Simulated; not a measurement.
Consider the hydrogen abstraction from the N–H bond: `CN[SiH2]F` + H• → `C[N][SiH2]F`• + H₂.

Program: an electronic-structure code. Geometries: PBE0-D4/def2-TZVP. ΔE: electronic, gas phase. CBS: MP2 limit from def2 TZ/QZ plus the TZ coupled-cluster correction, frozen cores. This one scheme is used for every species, atoms too. DFT in def2-TZVPP. No spin–orbit coupling; open shells (•) take unrestricted orbitals. One conformer a species, not always the lowest.

```tsv
species	PBE-D4 energy (Eh)
`CN[SiH2]F`	-485.61194
H•	-0.49962
`C[N][SiH2]F`•	-484.93808
H₂	-1.16621
```

(1) Work out ΔE.

(2) What do rigid-rotor, harmonic-oscillator terms from PBE0-D4/def2-TZVP frequencies (298.15 K, 1 bar) make of the CCSD(T)/CBS value? (An estimate is asked.)

Largest T1 diagnostic among the species: 0.015.

## Answers

(1) ΔE = (-484.93808) + (-1.16621) − (-485.61194) − (-0.49962) = 0.00727 Eh = +4.6 kcal/mol. CCSD(T)/CBS gives +6.0 kcal/mol.

(2) The program gave: ΔZPE = -3.0 kcal/mol, ΔH = +3.7 kcal/mol, ΔS = 32 J/(mol·K), ΔG = +1.4 kcal/mol. Open shells count their whole term as degenerate.

Leaving LDA and LC-ωPBE aside and taking each functional with its dispersion term where it has one, the values, not all of them listed here, spread over 9.2 kcal/mol, from BLYP-D4 to PBE-QIDH. LDA lies +5.7 kcal/mol from PBE without D4. From r2SCAN to r2SCAN0 (25 % exact exchange), in def2-TZVPP and without D4, ΔE moves by +1.1 kcal/mol.

Wall times of runs on species here (2 to 10 atoms): BLYP-D4/def2-TZVPP single point (3 runs), 0.1 to 2.7 s each; PBE0-D4/def2-TZVP vibrational analysis (3 runs), 0.15 s to 3.2 min each. They ran on 2 to 4 threads of AMD EPYC 7R13 or Arm Neoverse V2 (where recorded). Some hosts were shared with other jobs. The program was a development build.
